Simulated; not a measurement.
Reactions of C2H5BO2, SMILES `BC(=O)CO`.

Isolated molecules relaxed with PBE0-D4/def2-TZVP; ΔE leaves out vibrations. CBS: MP2 limit from def2 TZ/QZ plus the TZ coupled-cluster correction, frozen cores. This one scheme is used for every species. For Ge outer-core shells are correlated without core-valence functions, which leaves a few kJ/mol of doubt a bond. Scalar relativity is left out up to krypton. Each species was taken in one conformer, which may not be the lowest. Close contacts that the SMILES don't draw, and that count in the energies: O···B 1.73 Å in `BC(=O)CO`; O···B 1.66 Å in `BC(O)O`; B···O 1.72 Å in `BOC(B)O`; O···B 1.75 Å in `BC(C)=O`.

```tsv
reaction	CCSD/CBS(def2) (kJ/mol)	MP2/CBS(def2) (kJ/mol)
`BC(=O)CO` + `[CH3][GeH2][Cl]` → `B[CH2][GeH2][Cl]` + `O=CCO`	-17	-15
`BC(=O)CO` + `BC(O)O` → `BOC(B)O` + `O=CCO`	-122	-118
`BC(=O)CO` + `O[SiH2]S[SiH3]` → `BO[SiH2]S[SiH3]` + `O=CCO`	-135	-131
`BC(=O)CO` + `C[SiH2]N` → `C[SiH2]NCO` + `BC=O`	58	60
`BC(=O)CO` + H₂ → `O=CCO` + BH₃	-18	-6
`BC(=O)CO` + `N=C=O` → `O=C=NCO` + `BC=O`	63	64
`BC(=O)CO` + `[SiH3]N[SiH2]Cl` → `BN([SiH3])[SiH2]Cl` + `O=CCO`	-119	-120
`BC(=O)CO` + CH₄ → `BC(C)=O` + CH₃OH	25	22
`BC(=O)CO` + `[SiH3]S` → `BS[SiH3]` + `O=CCO`	-91	-93
```

Problem. Give the CCSD(T)/CBS values in the same order. (An estimate is asked.)

Solution. The calculation gave: -14, -117, -131, 58, -9, 64, -118, 25, -90 kJ/mol.

Largest T1 diagnostic: 0.021, for `BC=O`.

Wall-clock times of runs on species here (2 to 14 atoms): PBE0-D4/def2-TZVP relaxation (22 runs), 0.15 s to 2.4 min each; PBE0-D4/def2-TZVP vibrational analysis (19 runs), 0.15 s to 11 min each. They ran on 2 to 4 threads of various Arm Neoverse and Intel Xeon processors (where recorded). Some hosts were shared, and the program was a development build.
